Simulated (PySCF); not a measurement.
Several molecules and their computed UV-vis stick spectra, shuffled. Level of theory: TDDFT PBE0/def2-SVPD, vertical, gas phase, core orbitals frozen in the response (PySCF). Geometries: PBE0-D3(BJ)/def2-SVP; one conformer of each isolated species. Triplets are in the Tamm–Dancoff approximation.

A. `B1C=CBC=C1`
B. `CC(C)[C@H](C)O`
C. `COCC(C)C`
D. `CS[SiH2]N([SiH3])[SiH3]`
E. `c1csc(C2COC2)c1`

Lowest singlet levels (six at most, fewer where fewer were computed) with oscillator strengths:

1. 178 nm (f 0.033); 164 nm (f 0.003); 157 nm (f 0.027); 154 nm (f 0.016); 152 nm (f 0.003); 145 nm (f 0.038); T1 6.80 eV
2. 225 nm (f 0.179); 216 nm (f 0.003); 213 nm (f 0.058); 211 nm (f 0.000); 199 nm (f 0.000); 196 nm (f 0.000)
3. 220 nm (f 0.008); 210 nm (f 0.019); 204 nm (f 0.004); 198 nm (f 0.042); 188 nm (f 0.007); 186 nm (f 0.021); T1 5.28 eV
4. 417 nm (f 0.000); 382 nm (f 0.000); 319 nm (f 0.017); 291 nm (f 0.002); 243 nm (f 0.110); 218 nm (f 0.000); T1 2.07 eV
5. 181 nm (f 0.007); 155 nm (f 0.025); 154 nm (f 0.004); 151 nm (f 0.029); 150 nm (f 0.020); 146 nm (f 0.002); T1 6.59 eV

Problem. Which spectrum belongs to which structure?

Solution. 1 = C, 2 = E, 3 = D, 4 = A, 5 = B.
- A: S1 at 2.97 eV, HOMO→LUMO (94%); Löwdin shares by element: HOMO carbon 83% (atoms not listed hold the other 17%); LUMO boron 41%, carbon 25% or more (atoms not listed hold the other 34%); HOMO -7.71 and LUMO -3.49 eV.
- B: S1 at 6.85 eV, HOMO→LUMO (93%); Löwdin shares by element: HOMO oxygen 56%, carbon 23% or more, hydrogen 9% or more; LUMO carbon 21% or more, oxygen 21%, hydrogen 12% or more (atoms not listed hold the other 46%); HOMO -7.81 and LUMO 0.44 eV.
- C: S1 at 6.98 eV, HOMO→LUMO (89%), HOMO→LUMO+1 (9%); Löwdin shares by element: HOMO oxygen 57%, carbon 20% or more, hydrogen 5% or more (atoms not listed hold the other 17%); LUMO carbon 44% or more (atoms not listed hold the other 56%); HOMO -7.42 and LUMO 0.76 eV.
- D: S1 at 5.64 eV, HOMO→LUMO (55%), HOMO→LUMO+1 (36%); Löwdin shares by element: HOMO sulfur 67%, carbon 10%, silicon 7% or more, nitrogen 5%; LUMO silicon 43%, nitrogen 8% (atoms not listed hold the other 49%); HOMO -7.08 and LUMO -0.31 eV.
- E: S1 at 5.51 eV, HOMO→LUMO (96%); Löwdin shares by element: HOMO carbon 78% or more (atoms not listed hold the other 22%); LUMO carbon 53% or more, sulfur 23% (atoms not listed hold the other 24%); HOMO -6.76 and LUMO -0.60 eV; point group Cs, 3 of its 6 listed states under f = 0.0005.
B and C have S1 within 0.14 eV of each other; their strongest listed levels stand at 8.20 eV (f 0.029) and 8.52 eV (f 0.038).
D and E have S1 within 0.14 eV of each other; their strongest listed levels stand at 6.25 eV (f 0.042) and 5.51 eV (f 0.179).

Time and hardware: 5 timed runs behind this (TDDFT PBE0/def2-SVPD; inputs of 12 to 18 atoms) took 75 s to 3.3 min of wall time each (median 2.3 min), on one thread (processor not recorded).
